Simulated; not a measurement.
A set of 12 reactions (redistribution), with CCSD(T)/CBS values in kJ/mol:

```tsv
reaction	ΔE
`C=NBC` + `OC(F)[SeH]` → `C=NBF` + `CC(O)[SeH]`	-129.9
`CC(=S)[SiH2]O` + `C[Se][GeH3]` → `C[Se][SiH2]O` + `C[C](=S)[GeH3]`	13.5
`CO[AsH][SiH3]` + `CC[Si]N` → `CC[AsH][SiH3]` + `CO[Si]N`	-153.9
`CB([SeH])[SeH]` + `CO[SiH2][GeH3]` → `CO[SiH2][SeH]` + `C[B]([GeH3])[SeH]`	14.3
`OB(S)[SiH2]Cl` + `BBr` → `BB(O)S` + `Cl[SiH2]Br`	0.1
`C[SiH](F)CO` + `O[SiH](O)N[SiH2]Cl` → `C[SiH](F)N[SiH](O)O` + `OC[SiH2]Cl`	-11.1
`O[Si](O)(F)[SeH]` + `CB(C)O` → `O[Si](O)(O)F` + `CB(C)[SeH]`	-5.1
`[F][Hf]([Cl])([Cl])[Cl]` + `C[N](C)[Ga]([OH])[Cl]` → `C[N](C)[Hf]([F])([Cl])[Cl]` + `[OH][Ga]([Cl])[Cl]`	10.0
`N[SiH](N)F` + `ClB[SeH]` → `N[SiH](F)[SeH]` + `NBCl`	-48.0
`[AlH2][SiH2][SiH3]` + `C[Si](O)([AlH2])S` → `C[Si](O)([AlH2])[AlH2]` + `[SiH3][SiH2]S`	58.0
`F[SiH](F)[SiH3]` + `CN(C)[SiH]` → `F[SiH2][SiH3]` + `CN(C)[Si]F`	-27.5
`CO[Si](C)(N)Cl` + `C#[C][AlH][F]` → `CO[Si](N)(F)Cl` + `C#[C][AlH][CH3]`	44.2
```

Computed with an electronic-structure code on PBE0-D4/def2-TZVP structures; ΔE is electronic, products minus reactants. CCSD(T)/CBS adds triple-zeta CCSD(T) − MP2 to the extrapolated MP2 energy (def2 sets, frozen cores). This one scheme is used for every species. DFT in def2-TZVPP. B3LYP here is the variant with VWN-RPA as its local correlation; programs differ in this. Elements past krypton have def2 core potentials. For As, Br, Ga, Ge, Hf, Se outer-core shells are correlated without core-valence functions, which leaves a few kJ/mol of doubt a bond. Scalar relativity is left out up to krypton. One conformer a species, not always the lowest. Close contacts that the SMILES don't draw, and that count in the energies: S···Al 2.50 Å in `C[Si](O)([AlH2])S`.

Task: Give the mean, mean absolute and largest difference (level minus CCSD(T)/CBS, kJ/mol) for: PBE-D4, r2SCAN-D4, B3LYP-D4, ωB97X-V, ωB97M-V, PBE, r2SCAN, B3LYP, CCSD/def2-TZVPP, MP2/def2-QZVPP, SCS-MP2/def2-QZVPP, HF/CBS(def2), MP2/CBS(def2), CCSD/CBS(def2). (An estimate is asked.)

Result: Computed: 
| level | mean | mean absolute | largest |
| --- | --- | --- | --- |
| PBE-D4 | 5.4 | 8.0 | 25.6 |
| r2SCAN-D4 | 2.8 | 5.4 | 19.1 |
| B3LYP-D4 | 2.1 | 4.6 | 11.9 |
| ωB97X-V | 1.2 | 4.0 | 9.9 |
| ωB97M-V | 1.1 | 4.7 | 8.9 |
| PBE | 4.7 | 7.8 | 27.3 |
| r2SCAN | 2.7 | 5.5 | 19.5 |
| B3LYP | 1.1 | 5.4 | 14.8 |
| CCSD/def2-TZVPP | -0.6 | 1.9 | -6.5 |
| MP2/def2-QZVPP | -1.0 | 2.7 | -7.0 |
| SCS-MP2/def2-QZVPP | -1.4 | 2.0 | -6.5 |
| HF/CBS(def2) | -5.4 | 6.8 | -22.2 |
| MP2/CBS(def2) | -1.2 | 2.6 | -7.3 |
| CCSD/CBS(def2) | -1.3 | 1.4 | -4.4 |

The largest T1 diagnostic in the set is 0.015, for `CC(=S)[SiH2]O` (customary mark 0.02).

CCSD(T)/CBS is a level of theory with its own doubt, and the functionals carry their triple-zeta basis error, so these figures describe this set and don't rank the functionals.

Wall times of runs on species here (4 to 15 atoms): PBE-D4/def2-TZVPP single point (48 runs), 1.2 to 9 s each on 2 to 4 threads, plus one NVIDIA H100 GPU for 5 of the runs; wB97X-V/def2-TZVPP single point (48 runs), 2.8 to 28 s each on 2 to 4 threads, plus one NVIDIA H100 GPU for 5 of the runs; MP2/def2-QZVPP single point (46 runs), 3.7 to 69 s each on 2 to 4 threads, plus one NVIDIA H100 GPU for 7 of the runs; PBE0-D4/def2-TZVP vibrational analysis (36 runs), 18 s to 13 min each on 2 to 4 threads, plus one NVIDIA H100 GPU for one of the runs. They ran on various AMD EPYC, Arm Neoverse and Intel Xeon processors (where recorded). Some hosts and some GPUs were shared, and the program was a development build.
